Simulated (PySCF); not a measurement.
## LiAt: frontier orbitals

r²SCAN at R = 2.504 Å; PySCF, scalar-relativistic core potentials, basis sets Li aug-cc-pVDZ, At aug-cc-pVDZ-PP with ECP60. State: ¹Σ⁺ (singlet), closed shell. Only the outer orbitals are listed, counted within each symmetry, core potentials removing the inner ones.

| orbital | occ. | ε (eV) | on Li (%) | main shells (%) |
| --- | --- | --- | --- | --- |
| 5σ | 2 | -17.85 | 6 | 94 At s |
| 6σ | 2 | -6.07 | 28 | 72 At p, 18 Li s, 10 Li p |
| 3π | 2 | -5.29 | 5 | 95 At p |
| 3π | 2 | -5.29 | 5 | 95 At p |
| 7σ | 0 | -1.33 | 91 | 71 Li s, 19 Li p |
| 4π | 0 | -0.02 | 105 | 105 Li p |
| 4π | 0 | -0.02 | 105 | 105 Li p |

Task: Which are the highest filled and the lowest empty level, where do they sit, and how wide is the gap?

Result: Highest filled 3π at -5.29 eV (in %: 95 At p); lowest empty 7σ at -1.33 eV (in %: 71 Li s, 19 Li p); the gap at r²SCAN is 3.96 eV.

```json
{
 "bond order (Mayer)": "1.27",
 "⟨S²⟩": "0.000",
 "charge on Li (Mulliken, basis-dependent)": "0.14",
 "charge on Li (Löwdin, basis-dependent)": "0.20",
 "dipole moment (positive dipole means Li(−)At(+))": "-7.24 D"
}
```

Shares are Mulliken populations and can fall outside 0 to 100 %.

These are scalar-relativistic numbers at best; spin–orbit coupling would shift them, the dissociation energy most.
